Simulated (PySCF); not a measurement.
Telling isomers of C5H13NSi apart by NMR

PySCF 2.14 calculation with coordinates at the GFN2-xTB level and shieldings: GIAO PBE0/pcSseg-1; a single conformation, relativity neglected, in vacuum, equivalent nuclei averaged.

Shifts are taken against calculated references (same method and geometry level): 1H (σ = 31.72 ppm), 13C (σ = 186.93 ppm) vs TMS. Where no couplings were computed, multiplicities follow the n + 1 count of equivalent neighbours, and m marks all less simple cases (inequivalent or close neighbours, rings, F or P nearby). Shifts are as computed. Against solution values, carbons near 30 ppm lie about +3 ppm off and those near 130 ppm about +5 ppm. Of 1211 compounds with measured shifts, 218 miss one by over three times the rms of a fit or turn the order of signals round; such compounds aren't used in these exercises. OH and NH positions are gas-phase values without hydrogen bonding to other molecules.

(1) Tabulate the signals of `C/C=C\[Si@@H](C)NC`, `CN[Si@H]1C[C@@H](C)C1`, `C[C@H]1C[C@@H](N[SiH3])C1` and their relative energies.

(2) What is the quickest way to tell CN[Si@H]1C[C@@H](C)C1 from C[C@H]1C[C@@H](N[SiH3])C1?

(3) What is the quickest way to tell C/C=C\[Si@@H](C)NC from CN[Si@H]1C[C@@H](C)C1?

(4) What is the quickest way to tell C/C=C\[Si@@H](C)NC from C[C@H]1C[C@@H](N[SiH3])C1?

## Answers

(1) 
```json
{"SMILES": "C/C=C\\[Si@@H](C)NC", "carbon types": "2×CH 3×CH3", "δC": "159.6, 129.6, 31.4, 23.2, -1.6", "δH": "7.06 (m, 1H), 5.69 (m, 1H), 5.13 (m, 1H), 2.77 (s, 3H), 2.21 (d, 3H), 0.17 (d, 3H), -0.26 (br s, 1H)", "E rel. (kcal/mol)": "0.0"}
{"SMILES": "CN[Si@H]1C[C@@H](C)C1", "carbon types": "1×CH 2×CH2 2×CH3", "δC": "33.1, 30.8, 29.5, 24.1", "δH": "4.97 (m, 1H), 2.85 (s, 3H), 1.98 (m, 1H), 1.77 (m, 2H), 1.12 (d, 3H), 0.91 (m, 2H), 0.31 (br s, 1H)", "E rel. (kcal/mol)": "1.5"}
{"SMILES": "C[C@H]1C[C@@H](N[SiH3])C1", "carbon types": "2×CH 2×CH2 1×CH3", "δC": "47.5, 44.9, 26.2, 22.4", "δH": "4.58 (s, 3H), 2.97 (m, 1H), 2.79 (m, 2H), 1.85 (m, 1H), 1.10 (m, 2H), 1.09 (d, 3H), -0.21 (br s, 1H)", "E rel. (kcal/mol)": "14.7"}
```

Energies are electronic energies at PBE0/pcSseg-1 on these geometries, without zero-point or thermal terms, each for the one conformer computed, which needn't be the lowest.

(2) Both give the same number of carbon signals, but DEPT or the intensities differ. The first has an sp3 CH2 bonded to Si at 30.8 ppm, the second an sp3 CH bonded to N at 47.5 ppm. Their most deshielded carbons lie at 33.1 and 47.5 ppm.

(3) Count the carbon signals: 5 against 4. The first has an alkene CH at 159.6 ppm, the second an sp3 CH2 bonded to Si at 30.8 ppm. Their most deshielded carbons lie at 159.6 and 33.1 ppm. In the proton spectra the most deshielded non-exchanging signals are 7.06 (m, 1H) and 4.97 (m, 1H).

(4) Count the carbon signals: 5 against 4. The first has an alkene CH at 159.6 ppm, the second an sp3 CH bonded to N at 47.5 ppm. In the proton spectra the most deshielded non-exchanging signals are 7.06 (m, 1H) and 4.58 (s, 3H).

Timing: 3 timed runs behind this (PBE0/pcSseg-1 NMR shielding; inputs of 20 atoms) took 55 s to 1.8 min of wall time each, on one thread of Arm Neoverse N1 or Intel Xeon at 2.5 GHz. The hosts were shared with other jobs, which can slow a run.
